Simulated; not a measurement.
Consider the formal hydrolysis of a B–N bond: `C=NB[SiH3]` + H₂O → `OB[SiH3]` + `C=N`.

Program: an electronic-structure code. Geometries: PBE0-D4/def2-TZVP. ΔE: electronic, gas phase. CCSD(T)/CBS adds triple-zeta CCSD(T) − MP2 to the extrapolated MP2 energy (def2 sets, frozen cores). This one scheme is used for every species. Functionals use def2-TZVPP. B3LYP here is the variant with VWN-RPA as its local correlation; programs differ in this. One conformer a species, not always the lowest.

Is it downhill or uphill in electronic energy at CCSD(T)/CBS, and by how much? (Best estimate.)

The calculation gave: Downhill: ΔE = -1.2 kcal/mol.

What do these levels give: LDA (SPW92), PBE-D4, PBE0-D4, revPBE, PBE0, B3LYP, r2SCANh, RPA@PBE/def2-TZVPP, HF/def2-SVP, MP2/def2-TZVPP, HF/def2-QZVPP, CCSD/CBS(def2)? (Estimate.)

The calculation gave: LDA (SPW92) 5.9, PBE-D4 3.4, PBE0-D4 1.3, revPBE 1.6, PBE0 0.7, B3LYP -0.4, r2SCANh 1.1, RPA@PBE/def2-TZVPP -4.9, HF/def2-SVP -8.3, MP2/def2-TZVPP -1.3, HF/def2-QZVPP -7.8, CCSD/CBS(def2) -2.1 kcal/mol.

Largest T1 diagnostic among the species: 0.017.

In def2-TZVPP, CCSD(T) changes the Hartree–Fock value by +5.4 kcal/mol (the triples alone add +1.0 kcal/mol) and MP2 changes it by +6.6 kcal/mol. At CCSD(T), def2-SVP lies −3.6 kcal/mol from the extrapolated value and def2-TZVPP −1.3 kcal/mol.

Wall-clock times of runs on species here (3 to 10 atoms): CCSD(T)/def2-SVP single point (4 runs), 0.15 to 6 s each; PBE0-D4/def2-TZVP vibrational analysis (4 runs), 0.8 s to 3.7 min each. They ran on 2 threads of Arm Neoverse V1 or Intel Xeon Platinum 8259CL (where recorded). Some hosts were shared with other jobs. The program was a development build.
